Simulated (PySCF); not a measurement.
CF3CH(OH)Ph (`O[C@@H](c1ccccc1)C(F)(F)F`). Computed with PBE0-D3(BJ)/def2-SVP geometry optimisation, gas phase in PySCF 2.14.0.

```
atom  x, y, z in Å
O1    -1.8238   -0.0413   -1.6882
C2    -1.3891   -0.5757   -0.4767
C3     0.0531   -0.2137   -0.2348
C4     0.5890    0.9377   -0.8150
C5     1.9092    1.2981   -0.5565
C6     2.6982    0.5170    0.2866
C7     2.1640   -0.6315    0.8690
C8     0.8461   -0.9972    0.6065
C9    -2.2796   -0.0538    0.6523
F10   -2.0120   -0.6640    1.8056
F11   -2.1596    1.2555    0.8318
F12   -3.5690   -0.3010    0.3526
H13   -2.7658   -0.2249   -1.7784
H14   -1.4973   -1.6781   -0.4434
H15   -0.0384    1.5378   -1.4755
H16    2.3251    2.1976   -1.0169
H17    3.7335    0.8021    0.4883
H18    2.7783   -1.2499    1.5275
H19    0.4295   -1.8993    1.0622
```

Task: Give the dihedral angles C4–C3–C8–H19, C8–C3–C4–H15, C3–C4–C5–H16, C3–C2–C9–F10, C5–C6–C7–C8, H16–C5–C6–H17.

Result: C4–C3–C8–H19 180° (antiperiplanar); C8–C3–C4–H15 180° (antiperiplanar); C3–C4–C5–H16 180° (antiperiplanar); C3–C2–C9–F10 -66° (synclinal); C5–C6–C7–C8 0° (synperiplanar); H16–C5–C6–H17 0° (synperiplanar). Dihedral signs follow IUPAC: positive where, seen along the central bond, the front bond turns clockwise onto the rear one.

Task: What is the longest distance between nuclei?

Result: F12···H17, 7.39 Å; the next longest distance is 6.96 Å.

Task: How far are the heavy atoms from their best plane (unweighted least squares)?

Result: 0.659 Å rms; O1 0.88, C2 0.80, C3 0.42, C4 0.29, C5 0.68, C6 0.36, C7 0.35, C8 0.75, C9 0.24, F10 0.24, F11 1.47, F12 0.07 Å (magnitudes).

Task: What is the repulsion energy of the bare nuclei, Σ ZA·ZB/RAB?

Result: 737.82 Eh over 171 pairs, with full nuclear charges and distances in bohr; the largest single term is 21.53 Eh (C9 with F11).

Task: How far apart are these pairs, which share no bond: O1···C8, O1···H18, C6···H15, C7···F10, H18···H19?

Result: O1···C8 3.648 Å (3 bonds apart); O1···H18 5.743 Å (5 bonds apart); C6···H15 3.411 Å (3 bonds apart); C7···F10 4.280 Å (5 bonds apart); H18···H19 2.481 Å (3 bonds apart).

Task: What are the angles O1–C2–C3, O1–C2–H14, C5–C6–H17, C3–C8–H19?

Result: From the scalar product of the two bond vectors; for O1–C2–C3 it is -0.7265 Å² over 1.3937 × 1.5065 Å², cos θ = -0.3460. O1–C2–C3 110.2°; O1–C2–H14 112.2°; C5–C6–H17 120.1°; C3–C8–H19 119.8°.

Stationary, but not proved a minimum. The numbers are those of one conformer.

The PBE0-D3(BJ)/def2-SVP geometry optimisation behind this (19 atoms in its input) took 2.1 min (wall time) on one thread (processor not recorded).
